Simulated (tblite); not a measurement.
Species: C8H13P2 (charge -1).
Structure used (GFN2-xTB), in Å, numbered top down from 1:
```xyz
23
C8H13P2 angstrom
C      2.3651   -0.5303    1.1524
C      2.0424   -0.3539   -0.3315
C      1.0362    0.7463   -0.5589
P      1.6260    2.3365   -1.0337
C      0.0528    3.0386   -1.0689
P     -1.3027    2.0476   -0.6845
C     -0.3244    0.6083   -0.3924
C     -1.0016   -0.6823    0.0079
C     -1.7476   -0.5030    1.3301
C     -1.9726   -1.1355   -1.0826
H      1.4725   -0.8086    1.7097
H      2.7367    0.4102    1.5549
H      3.1243   -1.3014    1.2998
H      2.9641   -0.0891   -0.8585
H      1.6839   -1.3031   -0.7466
H     -0.0843    4.0805   -1.3319
H     -0.2482   -1.4680    0.1424
H     -2.4941    0.2809    1.2173
H     -2.2432   -1.4278    1.6338
H     -1.0562   -0.2006    2.1153
H     -2.7219   -0.3625   -1.2409
H     -1.4401   -1.2901   -2.0197
H     -2.4720   -2.0658   -0.8034
```

Structure optimised with GFN2-xTB, isolated species.

Take the most abundant isotopes and a rigid rotor. The values belong to one conformer with, in the numbering `[CH3:1][CH2:2][c:3]1[p-:4][cH:5][p:6][c:7]1[CH:8]([CH3:9])[CH3:10]`, C1–C2–C3–P4 98°, P6–C7–C8–C9 -61°.

Question: What are A, B and C (cm⁻¹)?

Answer: Ia = 434.56, Ib = 539.10, Ic = 828.60 u·Å²; 505379 MHz·u·Å²/I gives 1163, 937.4 and 609.9 MHz, that is A = 0.03879, B = 0.03127, C = 0.02034 cm⁻¹.

Question: Classify the top.

Answer: An asymmetric top. Ray's parameter κ = (2B − A − C)/(A − C) = 0.184; −1 is the prolate and +1 the oblate limit.

Question: Is it planar, by Δ = Ic − Ia − Ib?

Answer: Not planar: Δ = Ic − Ia − Ib = -145.06 u·Å². For a rigid frame Δ = −2 Σ m c², so Σ m c² = 72.53 u·Å² lies off the ab plane: 21.83 from hydrogen and 50.70 from heavier atoms. The atom farthest from that plane is 2.24 Å away.

Question: Give the other two planar moments, Paa and Pbb, and the rms extents of the mass along the axes.

Answer: Paa = Σ m a² = (Ib + Ic − Ia)/2 = 466.57 and Pbb = Σ m b² = (Ia + Ic − Ib)/2 = 362.03 u·Å². With the mass M = 171.05 u, the rms extents √(P/M) along a, b and c are 1.65, 1.45, 0.65 Å.

Question: Estimate the classical rotational partition function at 10 K, 50 K and 100 K.

Answer: Point group C1, symmetry number σ = 1; q = (√π/σ)·√((kT/h)³/(ABC)), k/h = 20836.6 MHz/K: 6540 at 10 K, 73100 at 50 K, 207000 at 100 K.

Its GFN2-xTB frequencies are all real (lowest 33 cm⁻¹). Zero-point vibration and centrifugal distortion are left out.

All values are computed, not measured.
